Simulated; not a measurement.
Initial-state core-level shifts of the einsteinium ion Es+ when its valence configuration changes from [Rn] 5f11 7s1. Calculated with a radial shooting solver on a logarithmic mesh with Libxc functionals: scalar-relativistic Kohn-Sham, r2SCAN, spin-unpolarised, spherical densities, finite nucleus; meta-GGA in the generalised Kohn-Sham scheme; Fermi nuclear charge, rms radius 5.85 fm (estimated from 0.836 A^(1/3) + 0.57 fm). Shifts are changes of the shell-averaged eigenvalues in eV (positive: less bound); the change of the density at the nucleus, which sets a Mossbauer isomer shift, is in e/bohr^3, on a base of 1.255e+07.

| valence | 1s | 2s | 2p | 5s | density at nucleus |
|---|---|---|---|---|---|
| 5f10 7s1 7p1 | -8.496 | -8.769 | -8.760 | -8.952 | +217 |
| 5f10.5 6d0.5 7s1 | -2.703 | -2.815 | -2.810 | -2.919 | +92 |
| 5f10.5 7s1.5 | -3.285 | -3.421 | -3.417 | -3.520 | +260 |
| 5f11 6d1 | +0.899 | +0.939 | +0.941 | +0.937 | -291 |
| 5f10 6d1 7s1 | -5.451 | -5.685 | -5.674 | -5.887 | +189 |
| 5f10 7s2 | -6.764 | -7.052 | -7.043 | -7.238 | +562 |
| 5f12 | +5.826 | +6.047 | +6.040 | +6.262 | -406 |
| 5f10.5 7s1 7p0.5 | -4.171 | -4.299 | -4.295 | -4.397 | +101 |
| 5f9.5 7s1.5 7p1 | -12.141 | -12.582 | -12.567 | -12.837 | +527 |

Time and hardware: 10 timed runs behind this needed 0.19 to 0.24 s of wall time each (median 0.23 s), on one thread (processor not recorded).
